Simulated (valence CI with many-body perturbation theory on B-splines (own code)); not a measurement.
## Lv XXXVI: electric-dipole lines

Computed by valence CI with perturbative core correlation (CI+MBPT): three valence electrons over a frozen Dirac-Fock core [Xe] 4f14 5d10, radial functions for each j: 8 s, 8 p, 9 d, 9 f, 6 g, 3 h, 2 i, with the one-electron correlation potential Σ1 (screened to all orders), the two-electron term Σ2, the three-electron term Σ3, Breit, model QED; selected single and double excitations, second order for the rest (own B-spline code, finite nucleus).

No measured spectrum was set against this ion. As an estimate, large intervals hold to a few tenths of a per cent, small ones and those within an open d or f shell to about a per cent. The start configuration was taken from a lighter ion of the sequence.

Lines 51 to 100 of 195 in falling wavelength, among levels below 54.211 eV, chosen from the strongest by gf and those to the six lowest levels. Wavelengths and rates use the calculated energies. Electric multipoles are in the length gauge, E1 and E2 with the static RPA response of the core. Weak lines are less certain than strong ones. Lines between different terms over intervals too small for the method are left out, as are lines whose strength nearly cancels. The highest levels of a list are the least certain.

Levels are named by their leading jj configuration (3d3/2^4 stands for four electrons in 3d with j = 3/2), which in mixed levels can hold well under half, so a name can repeat and another be missing. Letters in brackets count levels of one name in rising energy.

| λ vac (Å) | Upper | Lower | A (s⁻¹) | S (a.u.) with core polarisation | S without |
| --- | --- | --- | --- | --- | --- |
| 780.6 | (5f5/2^2 6s) J=5/2 | (5f5/2^2 5f7/2) J=5/2 [a] | 4.58e+04 | 6.46e-05 | 9.48e-05 |
| 771.4 | (5f5/2 5f7/2 6s) J=9/2 [b] | (5f5/2^2 5f7/2) J=7/2 [c] | 5.23e+04 | 1.19e-04 | 1.76e-04 |
| 768.1 | (5f5/2 5f7/2 6s) J=5/2 [a] | (5f5/2^2 5f7/2) J=7/2 [c] | 6.60e+04 | 8.86e-05 | 1.32e-04 |
| 759.1 | (5f5/2 5f7/2 6s) J=11/2 [b] | (5f5/2 5f7/2^2) J=9/2 [b] | 8.91e+03 | 2.31e-05 | 3.49e-05 |
| 748.4 | (5f5/2 5f7/2 6s) J=3/2 [b] | (5f5/2 5f7/2^2) J=1/2 | 5.28e+04 | 4.36e-05 | 6.55e-05 |
| 743.2 | (5f5/2 5f7/2 6s) J=1/2 | (5f5/2 5f7/2^2) J=3/2 [b] | 1.49e+05 | 6.04e-05 | 9.25e-05 |
| 740.0 | (5f5/2 5f7/2 6s) J=7/2 [b] | (5f5/2^2 5f7/2) J=7/2 [c] | 3.56e+04 | 5.70e-05 | 8.50e-05 |
| 723.9 | (5f5/2^2 6s) J=9/2 | (5f5/2^2 5f7/2) J=11/2 [a] | 4.33e+02 | 8.11e-07 | 1.05e-06 |
| 722.2 | (5f5/2 5f7/2 6s) J=13/2 | (5f5/2 5f7/2^2) J=15/2 | 6.56e+03 | 1.71e-05 | 2.49e-05 |
| 720.7 | (5f7/2^3) J=7/2 | (5f5/2^2 6s) J=9/2 | 1.02e+04 | 1.51e-05 | 2.26e-05 |
| 712.2 | (5f5/2 5f7/2 6s) J=5/2 [b] | (5f5/2 5f7/2^2) J=7/2 [a] | 1.97e+04 | 2.10e-05 | 3.12e-05 |
| 711.6 | (5f7/2^2 6s) J=5/2 | (5f5/2 5f7/2^2) J=5/2 [c] | 1.51e+04 | 1.61e-05 | 2.38e-05 |
| 710.3 | (5f5/2 5f7/2 6s) J=3/2 [b] | (5f5/2 5f7/2^2) J=5/2 [a] | 7.10e+04 | 5.02e-05 | 7.28e-05 |
| 697.9 | (5f5/2 5f7/2 6s) J=1/2 | (5f5/2 5f7/2^2) J=1/2 | 8.75e+04 | 2.94e-05 | 4.56e-05 |
| 663.5 | (5f5/2 5f7/2 6s) J=3/2 [b] | (5f5/2 5f7/2^2) J=3/2 [a] | 8.88e+04 | 5.12e-05 | 7.89e-05 |
| 648.9 | (5f7/2^2 6s) J=9/2 | (5f5/2 5f7/2^2) J=9/2 [c] | 1.08e+05 | 1.46e-04 | 2.20e-04 |
| 639.6 | (5f7/2^2 6s) J=7/2 | (5f5/2 5f7/2^2) J=7/2 [c] | 1.27e+04 | 1.31e-05 | 1.98e-05 |
| 632.6 | (5f5/2 5f7/2 6s) J=11/2 [a] | (5f5/2^2 5f7/2) J=9/2 [b] | 8.20e+04 | 1.23e-04 | 1.87e-04 |
| 629.8 | (5f5/2 5f7/2 6s) J=13/2 | (5f5/2 5f7/2^2) J=13/2 [a] | 1.63e+04 | 2.82e-05 | 4.22e-05 |
| 623.5 | (5f5/2 5f7/2 6s) J=1/2 | (5f5/2 5f7/2^2) J=3/2 [a] | 5.94e+05 | 1.42e-04 | 2.11e-04 |
| 622.5 | (5f5/2 5f7/2 6s) J=9/2 [a] | (5f5/2^2 5f7/2) J=9/2 [b] | 1.88e+04 | 2.24e-05 | 3.29e-05 |
| 614.9 | (5f5/2^2 6s) J=7/2 | (5f5/2^3) J=5/2 | 2.16e+02 | 1.98e-07 | 1.67e-07 |
| 609.9 | (5f5/2 5f7/2 6s) J=7/2 [a] | (5f5/2^2 5f7/2) J=9/2 [b] | 2.07e+04 | 1.86e-05 | 2.64e-05 |
| 607.8 | (5f7/2^2 6s) J=9/2 | (5f5/2 5f7/2^2) J=7/2 [b] | 1.51e+05 | 1.67e-04 | 2.48e-04 |
| 602.2 | (5f7/2^2 6s) J=7/2 | (5f5/2 5f7/2^2) J=9/2 [c] | 5.53e+05 | 4.76e-04 | 7.13e-04 |
| 602.0 | (5f5/2 5f7/2 6s) J=11/2 [b] | (5f5/2 5f7/2^2) J=13/2 [a] | 6.55e+04 | 8.46e-05 | 1.28e-04 |
| 592.4 | (5f5/2 5f7/2 6s) J=11/2 [a] | (5f5/2^2 5f7/2) J=11/2 [b] | 7.21e+04 | 8.88e-05 | 1.35e-04 |
| 583.5 | (5f5/2 5f7/2 6s) J=9/2 [a] | (5f5/2^2 5f7/2) J=11/2 [b] | 2.08e+05 | 2.04e-04 | 3.04e-04 |
| 580.4 | (5f7/2^2 6s) J=5/2 | (5f5/2 5f7/2^2) J=7/2 [c] | 2.12e+04 | 1.23e-05 | 1.81e-05 |
| 579.1 | (5f5/2 5f7/2 6s) J=9/2 [b] | (5f5/2^2 5f7/2) J=9/2 [b] | 7.96e+04 | 7.63e-05 | 1.18e-04 |
| 578.3 | (5f5/2^2 6s) J=1/2 | (5f5/2^2 5f7/2) J=3/2 [a] | 7.69e+04 | 1.47e-05 | 2.06e-05 |
| 562.0 | (5f5/2 5f7/2 6s) J=7/2 [a] | (5f5/2^2 5f7/2) J=5/2 [b] | 1.24e+05 | 8.66e-05 | 1.28e-04 |
| 561.2 | (5f5/2 5f7/2 6s) J=7/2 [b] | (5f5/2^2 5f7/2) J=9/2 [b] | 1.93e+04 | 1.35e-05 | 1.94e-05 |
| 554.5 | (5f7/2^2 6s) J=13/2 | (5f5/2 5f7/2^2) J=13/2 [b] | 2.69e+05 | 3.17e-04 | 4.68e-04 |
| 550.5 | (5f5/2^2 6s) J=3/2 | (5f5/2^3) J=5/2 | 3.47e+05 | 1.14e-04 | 1.68e-04 |
| 547.0 | (5f5/2 5f7/2 6s) J=9/2 [a] | (5f5/2^2 5f7/2) J=7/2 [b] | 2.36e+04 | 1.91e-05 | 2.78e-05 |
| 545.2 | (5f5/2 5f7/2 6s) J=9/2 [b] | (5f5/2^2 5f7/2) J=11/2 [b] | 1.52e+05 | 1.22e-04 | 1.83e-04 |
| 545.1 | (5f7/2^2 6s) J=13/2 | (5f5/2 5f7/2^2) J=11/2 [b] | 1.51e+04 | 1.69e-05 | 2.49e-05 |
| 528.2 | (5f5/2^2 6s) J=5/2 | (5f5/2^3) J=5/2 | 5.15e+04 | 2.25e-05 | 3.59e-05 |
| 520.4 | (5f5/2 5f7/2 6s) J=7/2 [b] | (5f5/2^2 5f7/2) J=5/2 [b] | 1.50e+05 | 8.34e-05 | 1.27e-04 |
| 515.7 | (5f7/2^2 6s) J=11/2 | (5f5/2 5f7/2^2) J=13/2 [b] | 6.44e+05 | 5.23e-04 | 7.81e-04 |
| 515.0 | (5f5/2 5f7/2 6s) J=11/2 [a] | (5f5/2^2 5f7/2) J=13/2 | 2.64e+04 | 2.14e-05 | 3.09e-05 |
| 513.2 | (5f5/2 5f7/2 6s) J=9/2 [b] | (5f5/2^2 5f7/2) J=7/2 [b] | 2.78e+04 | 1.86e-05 | 2.95e-05 |
| 507.5 | (5f7/2^2 6s) J=11/2 | (5f5/2 5f7/2^2) J=11/2 [b] | 4.18e+04 | 3.23e-05 | 4.53e-05 |
| 503.0 | (5f5/2 5f7/2 6s) J=7/2 [a] | (5f5/2^2 5f7/2) J=7/2 [a] | 1.10e+05 | 5.50e-05 | 7.99e-05 |
| 501.6 | (5f5/2 5f7/2 6s) J=11/2 [b] | (5f5/2^2 5f7/2) J=9/2 [b] | 1.30e+04 | 9.73e-06 | 1.36e-05 |
| 496.8 | (5f7/2^2 6s) J=5/2 | (5f5/2 5f7/2^2) J=5/2 [b] | 2.98e+05 | 1.08e-04 | 1.62e-04 |
| 496.5 | (5f5/2^2 6s) J=3/2 | (5f5/2^3) J=3/2 | 5.38e+05 | 1.30e-04 | 1.95e-04 |
| 496.5 | (5f5/2 5f7/2 6s) J=7/2 [a] | (5f5/2^2 5f7/2) J=5/2 [a] | 1.27e+05 | 6.13e-05 | 9.11e-05 |
| 493.2 | (5f5/2 5f7/2 6s) J=13/2 | (5f5/2^2 5f7/2) J=11/2 [b] | 7.42e+05 | 6.15e-04 | 9.24e-04 |

The run behind this took 2.7 min of wall time on one thread of Arm Neoverse V1. The host was shared with other jobs.
